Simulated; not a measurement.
[3.6]paracyclophane (C₂₁H₂₆) was relaxed with PBE-D4 (def2-SVP) in these states: charge +1 doublet, charge -1 doublet, neutral singlet. The geometries follow in no particular order.

Single mean-field runs in def2-SVP are fitted with def2-universal-jkfit.

A:

| atom | x (Å) | y (Å) | z (Å) |
| --- | --- | --- | --- |
| C1 | 0.8156 | -2.3640 | 0.7822 |
| C2 | 1.2811 | -1.6041 | 1.8619 |
| C3 | 0.3863 | -0.9286 | 2.7143 |
| C4 | -0.9910 | -1.0526 | 2.4518 |
| C5 | -1.4576 | -1.8120 | 1.3705 |
| C6 | -0.5622 | -2.4805 | 0.5128 |
| C7 | -1.0617 | -3.2351 | -0.6984 |
| C8 | -1.5524 | -2.2998 | -1.8214 |
| C9 | -0.5057 | -1.2784 | -2.2706 |
| C10 | -0.9652 | -0.4122 | -3.4476 |
| C11 | -0.0055 | 0.7333 | -3.8117 |
| C12 | -0.2151 | 2.0388 | -3.0166 |
| C13 | 0.0569 | 1.9863 | -1.5275 |
| C14 | 1.3783 | 1.9523 | -1.0328 |
| C15 | 1.6398 | 1.9896 | 0.3421 |
| C16 | 0.5924 | 2.0587 | 1.2853 |
| C17 | -0.7253 | 2.0449 | 0.7929 |
| C18 | -0.9885 | 2.0114 | -0.5851 |
| C19 | 0.8870 | 2.2519 | 2.7606 |
| C20 | 1.7017 | 1.1535 | 3.4702 |
| C21 | 0.9026 | -0.1003 | 3.8695 |
| H22 | 1.5369 | -2.8784 | 0.1265 |
| H23 | 2.3654 | -1.5358 | 2.0486 |
| H24 | -1.7123 | -0.5376 | 3.1074 |
| H25 | -2.5420 | -1.8872 | 1.1869 |
| H26 | -1.8881 | -3.9184 | -0.4059 |
| H27 | -0.2446 | -3.8784 | -1.0898 |
| H28 | -2.4600 | -1.7562 | -1.4739 |
| H29 | -1.8812 | -2.9165 | -2.6879 |
| H30 | -0.2347 | -0.6330 | -1.4096 |
| H31 | 0.4330 | -1.8072 | -2.5555 |
| H32 | -1.9710 | 0.0128 | -3.2242 |
| H33 | -1.1144 | -1.0654 | -4.3358 |
| H34 | 1.0466 | 0.3886 | -3.6944 |
| H35 | -0.1204 | 0.9827 | -4.8883 |
| H36 | 0.4365 | 2.8218 | -3.4625 |
| H37 | -1.2597 | 2.3830 | -3.1772 |
| H38 | 2.2205 | 1.9305 | -1.7441 |
| H39 | 2.6857 | 2.0015 | 0.6907 |
| H40 | -1.5657 | 2.0832 | 1.5046 |
| H41 | -2.0326 | 2.0273 | -0.9382 |
| H42 | 1.4469 | 3.2078 | 2.8643 |
| H43 | -0.0688 | 2.4061 | 3.3064 |
| H44 | 2.1410 | 1.5870 | 4.3943 |
| H45 | 2.5670 | 0.8603 | 2.8357 |
| H46 | 1.5550 | -0.7372 | 4.5067 |
| H47 | 0.0495 | 0.2054 | 4.5128 |

B:

```xyz
47

C     0.0927   -0.8510   -2.4893
C    -0.8985    0.1364   -2.6092
C    -0.5820    1.5098   -2.3451
C     0.7449    1.8134   -1.9884
C     1.7307    0.8268   -1.8621
C     1.4137   -0.5476   -2.1209
C     2.4373   -1.6249   -1.8735
C     2.7494   -1.8359   -0.3756
C     1.5061   -2.1237    0.4655
C     1.8143   -2.4530    1.9286
C     0.5743   -2.6227    2.8217
C    -0.0135   -1.3121    3.3915
C    -0.5498   -0.2985    2.4087
C    -1.8060   -0.4662    1.7897
C    -2.3497    0.4951    0.9290
C    -1.6528    1.7235    0.6655
C    -0.3799    1.8697    1.2528
C     0.1769    0.8940    2.0885
C    -2.3446    2.8449   -0.0643
C    -2.7799    2.5607   -1.5137
C    -1.6208    2.5836   -2.5258
H    -0.1714   -1.9072   -2.6796
H    -1.9223   -0.1425   -2.9066
H     1.0073    2.8686   -1.7927
H     2.7572    1.1069   -1.5723
H     3.3949   -1.3913   -2.4008
H     2.0717   -2.5857   -2.3019
H     3.2418   -0.9201    0.0236
H     3.4938   -2.6602   -0.2609
H     0.8248   -1.2507    0.4109
H     0.9410   -2.9733    0.0156
H     2.4629   -1.6539    2.3578
H     2.4284   -3.3827    1.9672
H    -0.2165   -3.1613    2.2516
H     0.8285   -3.2838    3.6836
H    -0.8198   -1.5988    4.1094
H     0.7765   -0.8273    4.0108
H    -2.3875   -1.3815    2.0059
H    -3.3458    0.3284    0.4868
H     0.1927    2.7908    1.0472
H     1.1749    1.0553    2.5295
H    -3.2699    3.1301    0.5038
H    -1.6925    3.7482   -0.0586
H    -3.5505    3.3088   -1.8232
H    -3.2859    1.5700   -1.5563
H    -2.0665    2.5081   -3.5503
H    -1.1305    3.5829   -2.4743
```

C:

Cartesian coordinates in Å:
```
C -2.299 -0.521 0.153
C -2.359 0.584 -0.687
C -1.859 0.517 -2.023
C -1.281 -0.706 -2.460
C -1.221 -1.809 -1.614
C -1.738 -1.746 -0.291
C -1.636 -2.926 0.628
C -0.230 -3.053 1.273
C 0.196 -1.826 2.073
C 1.564 -1.953 2.752
C 2.141 -0.611 3.210
C 2.829 0.208 2.084
C 1.972 0.736 0.969
C 1.007 1.759 1.203
C 0.358 2.384 0.147
C 0.640 2.025 -1.207
C 1.533 0.942 -1.433
C 2.176 0.310 -0.374
C 0.142 2.868 -2.345
C -1.387 2.995 -2.483
C -2.027 1.676 -2.957
H -2.706 -0.457 1.174
H -2.832 1.514 -0.334
H -0.907 -0.781 -3.493
H -0.782 -2.753 -1.975
H -1.853 -3.858 0.067
H -2.395 -2.839 1.433
H 0.521 -3.258 0.478
H -0.243 -3.954 1.924
H 0.215 -0.944 1.398
H -0.573 -1.589 2.842
H 2.286 -2.450 2.065
H 1.480 -2.633 3.627
H 1.351 0.000 3.699
H 2.917 -0.777 3.985
H 3.310 1.089 2.567
H 3.650 -0.401 1.653
H 0.815 2.090 2.236
H -0.337 3.213 0.352
H 1.754 0.639 -2.468
H 2.902 -0.493 -0.573
H 0.548 3.896 -2.195
H 0.575 2.504 -3.299
H -1.621 3.792 -3.217
H -1.836 3.324 -1.522
H -3.119 1.865 -3.083
H -1.640 1.410 -3.962
```

**Question.** Judge from the bond lengths which geometry belongs to which state (an estimate).

**Answer.** A is the neutral singlet (C2–C3 1.408 Å, C5–C6 1.409 Å, C15–C16 1.411 Å); B is the charge -1 doublet (C2–C3 1.434 Å, C5–C6 1.434 Å, C15–C16 1.437 Å); C is the charge +1 doublet (C2–C3 1.428 Å, C5–C6 1.422 Å, C15–C16 1.429 Å).

At PBE-D4/def2-SVP the highest occupied level of the relaxed charge -1 doublet lies above zero (up to 2.51 eV). By energy differences it is unbound by 0.83 eV (each at its own geometry, against the charge 0 singlet, at PBE0-D4/def2-TZVP) and held by the finite basis.

Cost: 3 timed runs behind this (PBE-D4/def2-SVP relaxation; inputs of 47 atoms) took 15 to 41 s of wall time each, on one NVIDIA H100 GPU, with 2 threads of AMD EPYC 7R13. Launch command: `dft run in.yaml --threads 2 --pin off --events-out ev --progress --plain --max-ram 32768MiB --backend cuda --devices 0, --max-vram 18GiB`. The hosts and some GPUs were shared, so the times are rough. The program was a development build.
